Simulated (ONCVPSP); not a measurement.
**Configuration tests for californium (Cf) (ONCV)**

| Quantity | Value |
| --- | --- |
| Element | californium (Cf) |
| Generator | ONCVPSP 4.0.1 |
| Type | optimised norm-conserving Vanderbilt (ONCV) |
| Functional | PBE |
| Relativity | scalar-relativistic |
| Frozen core | [Xe] 4f14 5d10 |
| Valence charge | 20 |
| Reference configuration | 5f10 6s2 6p6 7s1.5 7p0.5 |
| Partial waves | 6s+7s: rc 2.25 bohr, ncon 4, nbas 7, qcut 5.1 1/bohr, 2 projectors; 6p+7p: rc 2.55 bohr, ncon 4, nbas 8, qcut 6.1 1/bohr, 2 projectors; d scattering state at 0.02 Ha: rc 2.00 bohr, ncon 4, nbas 7, qcut 5.6 1/bohr, 1 projector; 5f: rc 1.65 bohr, ncon 5, nbas 10, qcut 9.3 1/bohr, 2 projectors, debl 0.6 Ha |
| Local potential | polynomial inside 1.30 bohr (lpopt 1, dvloc0 6 Ha) |
| Core correction | none |

In the d channel the program set the typed energies aside and used 0.050 Ha.

Energies are relative to the spin-unpolarised reference configuration 5f10 6s2 6p6 7s1.5 7p0.5; without spin polarisation the order of configurations can differ from experiment.

```json
{"valence configuration": "5f10 6s2 6p6 7s2 7p0", "charge": "0", "ΔE all-electron (eV)": "-1.587", "error AE − PS (meV)": "+1.4"}
{"valence configuration": "5f10 6s2 6p6 7s1 7p0", "charge": "+1", "ΔE all-electron (eV)": "5.007", "error AE − PS (meV)": "-3.6"}
{"valence configuration": "5f10 6s2 6p6 7s0 7p0", "charge": "+2", "ΔE all-electron (eV)": "17.335", "error AE − PS (meV)": "-10"}
{"valence configuration": "5f10 6s2 6p6 7s0 7p1", "charge": "+1", "ΔE all-electron (eV)": "9.309", "error AE − PS (meV)": "-5.9"}
```

Note: no bound ghost flagged; GHOST(+) flagged for s at 110.3 eV.

Cost: the ONCVPSP run behind this took 6.4 s (wall time) on one thread (processor not recorded).
